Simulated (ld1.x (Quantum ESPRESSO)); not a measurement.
Transferability test, RRKJ potential for potassium

K, norm-conserving RRKJ (Kleinman–Bylander form), made with ld1.x (Quantum ESPRESSO) 7.5 (PBE, scalar-relativistic). Core [Ne], reference 3s2 3p6 4s1 4p0. Waves: 3p (bound): rc 1.35 bohr; 3d channel at 0.25 Ry: rc 1.30 bohr; 3s (bound): rc 1.10 bohr. Local part: the s channel. Core correction: Bessel-smoothed model core inside 1.10 bohr. rho0 = 0.01.

Occupied shells without a wave of their own: 4s. They enter only through the test configuration that unscreens the potential, and ld1.x also counts them in the model core charge.

Energies are relative to the spin-unpolarised reference configuration 3s2 3p6 4s1 4p0; without spin polarisation the order of configurations can differ from experiment.

ld1.x takes every shell without a wave as core, so the model core holds the 4s electrons as well and exchange and correlation see them twice. This cancels in the reference configuration, but the file is broken for other ones, and its errors say nothing about a proper core correction.

| valence configuration | charge | ΔE all-electron (eV) | error AE − PS (meV) |
| --- | --- | --- | --- |
| 3s2 3p6 4s0 4p0 | +1 | 4.314 | -187 |
| 3s2 3p6 4s0.5 4p0 | +0.5 | 1.641 | -46 |
| 3s2 3p6 4s0 4p1 | 0 | 1.553 | -41 |
| 3s1 3p6 4s1 4p0 | +1 | 41.994 | -20 |
| 3s2 3p5 4s1 4p0 | +1 | 24.930 | -12 |

Cost: the calculation behind this took 1.8 s of wall time on one thread (processor not recorded).
